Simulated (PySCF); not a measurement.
C3H10S2SnZn

C3H10S2SnZn is a molecule, neutral, singlet. The structure, one conformer, was relaxed in the gas phase by PBE0-D3(BJ)/def2-SVP. No frequency run checks that it is a minimum.

SMILES: [CH3][Sn]([CH3])([CH3])[S][Zn][SH]

Coordinates in Å:
```
S1     -2.527    2.930    1.763
Zn2    -2.424    0.804    1.285
S3     -2.049   -1.238    0.693
Sn4     0.112   -0.594   -0.265
C5      0.853   -2.363   -1.224
C6     -0.246    1.032   -1.632
C7      1.363    0.085    1.349
H8     -1.823    2.770    2.907
H9      0.174   -2.653   -2.038
H10     0.909   -3.183   -0.494
H11     1.855   -2.180   -1.638
H12     0.695    1.355   -2.100
H13    -0.951    0.720   -2.415
H14    -0.675    1.887   -1.085
H15     1.408   -0.678    2.138
H16     2.381    0.292    0.988
H17     0.944    1.013    1.768
```

Shieldings: GIAO PBE0/pcSseg-1, def2-SVP on Sn; none for Sn. Shifts are against computed references at the same level: C TMS (σ 184.4 ppm), H TMS (σ 31.27 ppm). Core levels by delta-SCF with SCAN, pcX-2 on the ionised atom and pcseg-1 elsewhere (x2c-SVPall past Kr), spin-free X2C (2p3/2 is the spin-free 2p value less a third of a first-order spin-orbit splitting); from the vacuum level, for chosen atoms.

Task: Give the shieldings and core levels atom by atom.

Result: 
```json
{"atoms": "S1", "bonded to": "1 Zn + 1 H", "σ (ppm)": "760.3", "δ (ppm)": "-", "core level (eV)": "2p3/2 168.82"}
{"atoms": "Zn2", "bonded to": "2 S", "σ (ppm)": "1563.8", "δ (ppm)": "-", "core level (eV)": "-"}
{"atoms": "S3", "bonded to": "1 Sn + 1 Zn", "σ (ppm)": "774.2", "δ (ppm)": "-", "core level (eV)": "2p3/2 167.65"}
{"atoms": "C5", "bonded to": "1 Sn + 3 H", "σ (ppm)": "186.1", "δ (ppm)": "-1.7", "core level (eV)": "1s 289.98"}
{"atoms": "C6", "bonded to": "1 Sn + 3 H", "σ (ppm)": "180.8", "δ (ppm)": "3.6", "core level (eV)": "-"}
{"atoms": "C7", "bonded to": "1 Sn + 3 H", "σ (ppm)": "181.7", "δ (ppm)": "2.7", "core level (eV)": "-"}
{"atoms": "H8", "bonded to": "1 S", "σ (ppm)": "31.25", "δ (ppm)": "0.02", "core level (eV)": "-"}
{"atoms": "H9 H10 H11", "bonded to": "1 C", "σ (ppm)": "30.84", "δ (ppm)": "0.43", "core level (eV)": "-"}
{"atoms": "H12 H13 H14", "bonded to": "1 C", "σ (ppm)": "30.85", "δ (ppm)": "0.41", "core level (eV)": "-"}
{"atoms": "H15 H16 H17", "bonded to": "1 C", "σ (ppm)": "31.03", "δ (ppm)": "0.23", "core level (eV)": "-"}
```

Values are those of this one static structure, with the three H of a rotating XH3 group averaged; atoms that internal rotation interchanges would show their mean in an NMR spectrum.

Task: By PBE0/def2-SVP (TDDFT singlets, Tamm-Dancoff triplets), where does absorption start?

Result: The lowest singlet lies at 4.77 eV (f 0.020), the strongest of the first 6 at 6.28 eV (f 0.063), the lowest triplet at 4.43 eV.

Shieldings and excitations lack spin-orbit coupling, which matters at and next to atoms heavier than Zn. Atoms past Kr carry effective core potentials, except in core-level runs. Without diffuse functions high-lying states come out too high.

Run times: 3 timed runs behind this (inputs of 17 atoms) took 72 s to 2.1 min of wall time each, on one thread of Arm Neoverse N1. Among them: TDDFT PBE0/def2-SVP, 72 s; PBE0/pcSseg-1 Sn:def2-SVP NMR shielding, 83 s. This isn't a like-for-like benchmark. The hosts were shared with other jobs.
